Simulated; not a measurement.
Program: an electronic-structure code. Geometries: PBE0-D4/def2-TZVP. ΔE: electronic, gas phase. CCSD(T)/CBS is the MP2 limit (def2-TZVPP, def2-QZVPP) plus CCSD(T) − MP2 in def2-TZVPP, frozen cores. This one scheme is used for every species. Functionals use def2-TZVPP. For Se outer-core shells are correlated without core-valence functions, which leaves a few kJ/mol of doubt a bond. Scalar relativity is left out up to krypton. Each species was taken in one conformer, which may not be the lowest.

Consider the ligand exchange at the Si–C bond: `[NH2][AlH][O]C[SiH3]` + `C#C[SeH]` → `C#C[Se][SiH3]` + `C[O][AlH][NH2]`.

`[NH2][AlH][O]C[SiH3]`:

Z-matrix (Å, degrees):
```
C
Si 1 1.891
O 1 1.404 2 110.2
H 1 1.097 2 109.6 3 -120.3
H 1 1.100 2 109.5 3 123.9
H 2 1.489 1 108.7 3 -58.7
H 2 1.486 1 110.4 3 60.4
H 2 1.490 1 110.8 3 -178.5
Al 3 1.692 1 135.1 2 93.2
N 9 1.765 3 120.3 1 -0.1
H 9 1.571 3 118.1 1 179.5
H 10 1.007 9 126.1 3 -3.2
H 10 1.007 9 123.8 3 178.7
```

`C#C[SeH]`:

```xyz
5

C     0.009   -1.247    0.384
C    -0.214   -0.113    0.051
Se   -0.695    1.577   -0.435
H     0.217   -2.249    0.678
H     0.683    2.033   -0.677
```

`C#C[Se][SiH3]`:

```xyz
8

C     1.570   -1.481   -1.070
C     1.323   -0.368   -0.682
Se    0.986    1.332   -0.107
Si   -1.099    0.806    0.692
H     1.790   -2.464   -1.414
H    -1.955    0.319   -0.415
H    -0.988   -0.223    1.751
H    -1.625    2.079    1.245
```

`C[O][AlH][NH2]`:

```xyz
10

C     1.096    1.512   -0.623
O     0.603    0.232   -0.371
Al   -0.736   -0.384    0.450
N    -0.928   -2.133    0.485
H     1.148    1.693   -1.703
H     0.474    2.301   -0.180
H     2.108    1.616   -0.218
H    -1.777    0.568    1.162
H    -1.686   -2.610    0.944
H    -0.303   -2.794    0.054
```

**Question.** Is it downhill or uphill in electronic energy at CCSD(T)/CBS, and by how much? (Best estimate.)

**Answer.** The calculation gave: Downhill: ΔE = -82.8 kJ/mol.

**Question.** What do these levels give: BLYP-D4, r2SCAN0-D4, PBE-QIDH, BLYP, SCS-MP2/def2-TZVPP, MP2/def2-QZVPP? (Estimate.)

**Answer.** The program gave: BLYP-D4 -74.8, r2SCAN0-D4 -83.8, PBE-QIDH -85.9, BLYP -76.9, SCS-MP2/def2-TZVPP -83.9, MP2/def2-QZVPP -88.5 kJ/mol.

Largest T1 diagnostic among the species: 0.012.

From PBE to PBE0 (25 % exact exchange), in def2-TZVPP and without D4, ΔE moves by −3.6 kJ/mol. Leaving LDA and LC-ωPBE aside and taking each functional with its dispersion term where it has one, the values spread over 11.1 kJ/mol, from PBE-QIDH to BLYP-D4. LDA lies +6.4 kJ/mol from PBE without D4. At CCSD(T), def2-SVP lies +9.3 kJ/mol from the extrapolated value and def2-TZVPP +3.7 kJ/mol.

Wall times of runs on species here (5 to 13 atoms): BLYP-D4/def2-TZVPP single point (4 runs), 1.1 to 2.9 s each; PBE0-D4/def2-TZVPP single point (4 runs), 1.5 to 5.5 s each; r2SCAN0-D4/def2-TZVPP single point (4 runs), 2 to 6.5 s each; MP2/def2-QZVPP single point (3 runs), 8 to 21 s each; PBE0-D4/def2-TZVP relaxation (4 runs), 9 to 83 s each; PBE0-D4/def2-TZVP vibrational analysis (3 runs), 39 s to 2.3 min each. They ran on 2 to 4 threads of various AMD EPYC and Arm Neoverse processors (where recorded). Some hosts were shared, so the times are rough. The program was a development build.
